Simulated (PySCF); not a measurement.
C6H4F3NS.
Z-matrix (Å and degrees, PBE0-D3(BJ)/def2-SVP geometry), rows numbered from 1:
```
F 
C   1  1.3302
F   2  1.3285  1  107.21
F   2  1.3265  1  108.53  3   117.19
S   2  1.8170  1  112.39  3  -123.86
C   5  1.7757  2   98.04  1    61.37
C   6  1.3954  5  121.08  2   -90.51
C   7  1.3910  6  118.24  5  -178.65
C   8  1.3954  7  118.42  6     0.13
N   9  1.3306  8  123.59  7    -0.13
C  10  1.3271  9  118.01  8     0.14
H   7  1.0921  6  120.09  5     1.55
H   8  1.0919  7  121.08  6  -179.96
H   9  1.0961  8  120.08  7   179.80
H  11  1.0958  6  119.50  5    -1.45
```

Computed with PySCF at PBE0/pcSseg-1 and PBE0/def2-SVPD, non-relativistic, on one gas-phase PBE0-D3(BJ)/def2-SVP geometry that isn't relaxed in the solvent. The solvent is an IEF-PCM continuum (van der Waals radii × 1.2). Specific hydrogen bonds and non-electrostatic terms are outside this model.

Gas phase at PBE0/pcSseg-1: HOMO -7.70 eV, LUMO -1.55 eV, dipole 2.44 D.

What does the continuum do to the energy, the frontier levels and the dipole at PBE0/pcSseg-1 in chloroform and dimethylsulfoxide?

```tsv
solvent	ε	E(solvent) − E(gas) (kJ/mol)	polarisation term (kJ/mol)	distortion of the solute (kJ/mol)	HOMO (eV)	LUMO (eV)	dipole (D)
chloroform	4.711	-14.65	-16.21	1.56	-7.68	-1.43	2.97
dimethylsulfoxide	46.83	-20.57	-23.77	3.20	-7.69	-1.40	3.21
```

The first energy column is the sum of the next two and covers electrostatics alone. From chloroform to dimethylsulfoxide the lowering changes by a factor 1.40, Onsager's factor (ε − 1)/(2ε + 1) by 1.36 and ε itself by 9.9.

Which radius a makes the point-dipole formula ΔE = −[(ε − 1)/(2ε + 1)]·μ²/a³ give the value in dimethylsulfoxide, with the gas-phase dipole?

μ = 0.959 au and |ΔE| = 0.00783 Eh give a = 2.03 Å; the farthest nucleus lies 3.96 Å from the centroid of the nuclei, so such a sphere wouldn't even hold the nuclei. The formula assumes a rigid point dipole at the centre of a sphere.

Which Hirshfeld charges (PBE0/pcSseg-1) respond most in chloroform (means over atoms taken as equivalent)?

| atoms | environment | gas (e) | solvent (e) | change |
| --- | --- | --- | --- | --- |
| N10 | pyridine-type nitrogen | -0.155 | -0.176 | -0.021 |
| H13 | aromatic hydrogen | +0.061 | +0.071 | +0.010 |
| H12 | aromatic hydrogen | +0.058 | +0.066 | +0.008 |
| C8 | aromatic CH carbon | -0.045 | -0.040 | +0.005 |
| H14 | aromatic hydrogen | +0.058 | +0.063 | +0.005 |
| C7 | aromatic CH carbon | -0.030 | -0.026 | +0.004 |
| C11 | aromatic CH next to a ring nitrogen | +0.018 | +0.014 | -0.004 |
| H15 | aromatic hydrogen | +0.051 | +0.054 | +0.003 |
| F1/F3/F4 | fluorine of a CF3 group | -0.086 | -0.088 | -0.002 |
| S5 | sulfide sulfur | +0.007 | +0.006 | -0.001 |
| C9 | aromatic CH next to a ring nitrogen | +0.030 | +0.029 | -0.001 |
| C6 | substituted aromatic carbon | -0.036 | -0.036 | 0.000 |

Which Mayer bond orders change most in chloroform?

| bond | length (Å) | gas | solvent | change |
| --- | --- | --- | --- | --- |
| C9–N10 | 1.331 | 1.459 | 1.446 | -0.013 |
| C8–C9 | 1.395 | 1.392 | 1.401 | +0.009 |
| S5–C6 | 1.776 | 1.071 | 1.063 | -0.008 |
| C6–C7 | 1.395 | 1.338 | 1.332 | -0.006 |
| C11–C6 | 1.400 | 1.325 | 1.331 | +0.006 |
| N10–C11 | 1.327 | 1.483 | 1.479 | -0.004 |
| C9–H14 | 1.096 | 0.967 | 0.963 | -0.004 |
| C11–H15 | 1.096 | 0.968 | 0.965 | -0.003 |

How do the nuclear quadrupole coupling constants eQVzz/h respond in chloroform?

```
   nucleus  Q (barn)  gas (MHz)  solvent (MHz)  η gas  η solvent
 33S at S5  -0.06781      50.98          50.89   0.60       0.61
14N at N10   0.02044      -5.48          -5.32   0.36       0.34
```

Gas phase at PBE0/def2-SVPD: HOMO -7.71 eV, LUMO -1.62 eV, dipole 2.54 D.

What does the continuum do to the energy, the frontier levels and the dipole at PBE0/def2-SVPD in chloroform and dimethylsulfoxide?

| solvent | ε | E(solvent) − E(gas) (kJ/mol) | polarisation term (kJ/mol) | distortion of the solute (kJ/mol) | HOMO (eV) | LUMO (eV) | dipole (D) |
| --- | --- | --- | --- | --- | --- | --- | --- |
| chloroform | 4.711 | -14.06 | -15.84 | 1.78 | -7.68 | -1.48 | 3.14 |
| dimethylsulfoxide | 46.83 | -19.85 | -23.57 | 3.72 | -7.69 | -1.45 | 3.41 |

How does the static polarisability (PBE0/def2-SVPD, frozen core, with the continuum's full static response) change?

```csv
medium,isotropic (au),principal values (au),⟨r²⟩ of the electrons (bohr²)
gas,97.2,"70.0, 93.0, 128.7",1939.0
chloroform,122.0,"86.0, 120.4, 159.5",1938.7
dimethylsulfoxide,134.5,"95.4, 135.4, 172.7",1938.7
```

The isotropic value in dimethylsulfoxide is 1.38 times the gas-phase one; no cavity-field correction is applied. ⟨r²⟩ is taken about the centre of nuclear charge.

Wall times with 15 atoms in the input: PBE0/pcSseg-1 NMR shielding (3 runs), 37 to 58 s each; TDDFT PBE0/def2-SVPD (3 runs), 64 to 70 s each. They ran on 1 to 2 threads of Arm Neoverse V1 or Intel Xeon Platinum 8259CL. This isn't a like-for-like benchmark. The hosts were shared, so the times are rough.
